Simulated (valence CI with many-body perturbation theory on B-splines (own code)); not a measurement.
**Energy levels of Ac³⁹⁺**

Level of theory: configuration interaction combined with many-body perturbation theory (CI+MBPT): four valence electrons over a frozen Dirac-Fock core [Kr] 4d10, a basis of 8 s, 8 p, 9 d, 9 f, 6 g, 3 h, 2 i functions for each j, with the one-electron correlation potential Σ1, the two-electron term Σ2, the three-electron term Σ3, Breit, model QED; selected CI, second order for the rest, scaled by the run's own slope (own B-spline code, finite nucleus).

No measured spectrum was set against this ion. As an estimate, large intervals hold to a few tenths of a per cent, small ones and those within an open d or f shell to about a per cent. Core correlation moves these levels by up to 7600 cm⁻¹, and in measured spectra 5 to 20 % of such shifts remained as error; rates that hang on mixing are uncertain with them. Only levels of the ground parity were solved; by the run's estimate the other parity begins above the list, which can be wrong where configurations are misplaced.

Levels 46 to 65 of 65, with energies above the lowest level, (4f5/2^4) J=4. "Leading %" is the weight of the configuration and term that name the level; weights of strongly mixed levels are sums over their largest components and can fall short. In the jj column 3d3/2^4 stands for four electrons in 3d with j = 3/2. Lifetimes count E1, E2, E3, M1 and M2 decay at the calculated energies, and are blank where another channel may lead or the interval is too uncertain; long ones can be off by a factor of two.

| No. | Configuration | Term | J | E (eV) | Leading % | g | Lifetime | Leading jj |
| --- | --- | --- | --- | --- | --- | --- | --- | --- |
| 46 | 4f⁴ | ³H | 5 | 33.502 | 57 | 1.074 | 126 μs | 4f5/2^2 4f7/2^2 (87 %) |
| 47 | 4f⁴ | ³F | 3 | 33.756 | 39 | 1.005 | 102 μs | 4f5/2^2 4f7/2^2 (78 %) |
| 48 | 4f⁴ | ³G | 4 | 33.784 | 53 | 1.057 | 58.3 μs | 4f5/2^2 4f7/2^2 (73 %) |
| 49 | 4f⁴ | ³I | 5 | 33.839 | 44 | 1.014 | 76.6 μs | 4f5/2^2 4f7/2^2 (48 %) |
| 50 | 4f⁴ | ⁵I | 8 | 33.922 | 39 | 1.077 | 35.9 μs | 4f5/2 4f7/2^3 (76 %) |
| 51 | 4f⁴ | ³F | 2 | 34.957 | 41 | 1.017 | 54.6 μs | 4f5/2^2 4f7/2^2 (75 %) |
| 52 | 4f⁴ | ⁵D | 3 | 35.235 | 31 | 1.108 | 68.3 μs | 4f5/2^2 4f7/2^2 (68 %) |
| 53 | 4f⁴ | ⁵D | 0 | 36.043 | 51 |  | 25.3 μs | 4f5/2^2 4f7/2^2 (87 %) |
| 54 | 4f⁴ | ¹L | 8 | 36.074 | 53 | 1.054 | 241 μs | 4f5/2^2 4f7/2^2 (95 %) |
| 55 | 4f⁴ | ³K | 7 | 36.797 | 64 | 1.053 | 136 μs | 4f5/2^2 4f7/2^2 (96 %) |
| 56 | 4f⁴ | ³F | 3 | 37.698 | 50 | 1.135 | 41.4 μs | 4f5/2 4f7/2^3 (60 %) |
| 57 | 4f⁴ | ³G | 4 | 37.785 | 52 | 1.026 | 32.4 μs | 4f5/2 4f7/2^3 (62 %) |
| 58 | 4f⁴ | ³D | 1 | 37.795 | 53 | 0.775 | 27.8 μs | 4f5/2 4f7/2^3 (94 %) |
| 59 | 4f⁴ | ³L | 9 | 37.905 | 70 | 1.076 | 61.2 μs | 4f5/2 4f7/2^3 (99 %) |
| 60 | 4f⁴ | ³H | 6 | 37.979 | 46 | 1.085 | 78.7 μs | 4f5/2 4f7/2^3 (52 %) |
| 61 | 4f⁴ | ³P | 2 | 38.004 | 38 | 1.227 | 35.2 μs | 4f5/2 4f7/2^3 (85 %) |
| 62 | 4f⁴ | ³H | 5 | 38.181 | 47 | 1.075 | 60.4 μs | 4f5/2^2 4f7/2^2 (60 %) |
| 63 | 4f⁴ | ¹G | 4 | 38.833 | 25 | 1.043 | 64.4 μs | 4f5/2^2 4f7/2^2 (58 %) |
| 64 | 4f⁴ | ³I | 5 | 38.957 | 31 | 1.068 | 29.3 μs | 4f5/2 4f7/2^3 (77 %) |
| 65 | 4f⁴ | ³F | 3 | 39.457 | 45 | 1.139 | 42.3 μs | 4f5/2 4f7/2^3 (49 %) |

Where two levels of one J and parity lie close, their mixing, g and order are uncertain.

Time and hardware: the run behind this took 3.7 min of wall time on one thread of Intel Xeon at 2.3 GHz. The host was shared with other jobs.
